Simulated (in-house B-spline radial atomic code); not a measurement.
How numerical settings move a run on Pa III (Pa2+), [Rn] 5f2 6d1. Computed with a B-spline radial code for spherical atoms: Dirac-Kohn-Sham BLYP, spherical fractional occupations, Fermi nucleus of rms radius 5.69952 fm.

Command:
```bash
python run_scf.py task.json out
```
Settings of the sound reference run:
```
Z                91
electrons        89
configuration    [Rn] 5f2 6d1
hamiltonian      dirac
method           b88,lyp
spin_polarised   False
nucleus          fermi
rms_radius       5.699522
mass_number      231
atomic_mass      231.0359
speed_of_light   137.036
knot_spacing     0.22
spline_order     8
gauss_points     12
box_radius       22.22
max_iterations   70
damping          0.5
damped_steps     3
diis_vectors     10
tolerance        1e-08
start            Thomas-Fermi
```

Cost of the run: 2.8 s on 1 thread of Arm Neoverse N1, on a shared host.

It converges in 10 iterations to -27286.989416 hartree, with 6d5/2 at -13.6809 eV. The other runs change the listed settings, some to values that make no sense; their results aren't properties of the atom or ion. Radii are in bohr (the nuclear one in fm), a minus after a letter asks for a j subshell, and «unchanged» means within 1e-8 hartree. The run stops when the residual is below 10 × tolerance × max(1, Z/10), or a noise floor if that is larger, and the energy moves by less than 1e-8 × √|E| hartree; so very loose and very tight tolerances often act alike.

```tsv
changed settings	outcome
first_knot = 1.1e-06, max_iterations = 60, tolerance = 0.01	converged in 9 iterations, energy -4.53e-06 hartree from the reference, 6d5/2 level -1.1e-04 eV
max_iterations = 8	not converged after 8 iterations, last residual 1.4e-04, last energy +8.31e-07 hartree from the reference
max_iterations = 5	not converged after 5 iterations, last residual 9.9e-03, last energy +3.32e-03 hartree from the reference
knot_spacing = 0.55, gauss_points = 6, first_knot = 0.00011, max_iterations = 100, damped_steps = 1	converged in 10 iterations, energy +3.16e+00 hartree from the reference, 6d5/2 level -4.8e-02 eV (the program warns: 5s1/2 reaches the box edge; 5p1/2 reaches the box edge)
electrons = 92, configuration = [Rn] 5f2 6d1 7s3, max_iterations = 60	stopped with error: shell 7s holds at most 2 electrons
first_knot = 0.033	converged in 10 iterations, energy +2.31e+02 hartree from the reference, 6d5/2 level -1.2e-01 eV
max_iterations = 60, tolerance = 0.0001, start = bare nucleus	converged in 11 iterations, energy unchanged, 6d5/2 level -9.0e-05 eV
first_knot = 0.033, max_iterations = 50, damped_steps = 30, diis_vectors = 2	converged in 18 iterations, energy +2.31e+02 hartree from the reference, 6d5/2 level -1.2e-01 eV
box_radius = 3.33, max_iterations = 50, diis_vectors = 4	converged in 9 iterations, energy +9.74e-01 hartree from the reference, 6d5/2 level +1.5e+01 eV (the program warns: 6d5/2 has a positive eigenvalue: unbound, held by the box; 5p3/2 reaches the box edge)
max_iterations = 12	converged in 10 iterations, energy unchanged
first_knot = 1.1e-05	converged in 10 iterations, energy +1.80e-06 hartree from the reference
first_knot = 1.1e-06	converged in 10 iterations, energy -4.53e-06 hartree from the reference, 6d5/2 level -8.8e-07 eV
max_iterations = 3	not converged after 3 iterations, last residual 6.0e-02, last energy +1.54e-01 hartree from the reference
```

Question: What happens with electrons = 97, configuration = [Rn] 5f2 6d1 8s2 8p6, max_iterations = 50?

Answer: Converged in 18 iterations to -27286.4385 hartree, a different physical problem (warning: 6d5/2 has a positive eigenvalue: unbound, held by the box).

Question: What happens with first_knot = 0.0033?

Answer: Converged in 10 iterations, energy +6.93e+00 hartree from the reference, 6d5/2 level -1.1e-03 eV.

Question: What happens with first_knot = 0.00011?

Answer: Converged in 10 iterations, energy -3.65e-05 hartree from the reference, 6d5/2 level -5.5e-07 eV.

Question: What happens with start = bare nucleus?

Answer: Converged in 12 iterations, energy unchanged, 6d5/2 level +4.5e-06 eV.
